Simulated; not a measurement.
Reaction (substitution at a C–C bond): `CCCCCCCS` + CH₃OH → `CCCOC` + `CCCCS`

Program: an electronic-structure code. Geometries: PBE0-D4/def2-TZVP. ΔE: electronic, gas phase. CCSD(T)/CBS is the MP2 limit (def2-TZVPP, def2-QZVPP) plus CCSD(T) − MP2 in def2-TZVPP, frozen cores. This one scheme is used for every species. DFT in def2-TZVPP. B3LYP here is the variant with VWN-RPA as its local correlation; programs differ in this. HSE06 is defined as in plane-wave codes. Each species was taken in one conformer, which may not be the lowest.

```tsv
level	ΔE (kJ/mol)	difference from CCSD(T)/CBS
LDA (SPW92)	17.3	-6.4
revPBE-D4	20.7	-3.0
BLYP-D4	13.9	-9.8
r2SCAN-D4	14.8	-8.9
B3LYP-D4	15.2	-8.5
HSE06-D4	19.7	-4.0
BHLYP-D4	15.2	-8.5
PBE-QIDH	20.3	-3.4
PBE0	14.2	-9.5
RPA@PBE/def2-TZVPP	19.0	-4.7
CCSD(T)/def2-SVP	15.4	-8.3
HF/def2-TZVPP	2.2	-21.5
MP2/def2-TZVPP	26.1	2.4
HF/def2-QZVPP	2.0	-21.7
MP2/def2-QZVPP	27.4	3.7
CCSD/CBS(def2)	22.2	-1.5
CCSD(T)/CBS	23.7	0
```

Largest T1 diagnostic among the species: 0.009.

From BLYP to BHLYP (50 % exact exchange), in def2-TZVPP and without D4, ΔE moves by +5.5 kJ/mol. Leaving LDA and LC-ωPBE aside and taking each functional with its dispersion term where it has one, the values, not all of them listed here, spread over 8.3 kJ/mol, from B2PLYP to revPBE-D4. LDA lies +5.8 kJ/mol from PBE without D4.

CCSD(T)/CBS has its own doubt, a few kJ/mol and more with outer-core shells, so smaller differences from it don't rank the levels.

Wall times of runs on species here (6 to 24 atoms): revPBE-D4/def2-TZVPP single point (4 runs), 1.1 to 8 s each on 2 to 4 threads, plus one NVIDIA H100 GPU for one of the runs; CCSD(T)/def2-TZVPP single point (4 runs), 6.5 s to 18 min each on 2 to 4 threads, plus one NVIDIA H100 GPU for one of the runs. They ran on AMD EPYC 7R13 or Arm Neoverse V1 (where recorded). Some hosts and some GPUs were shared, and the program was a development build.
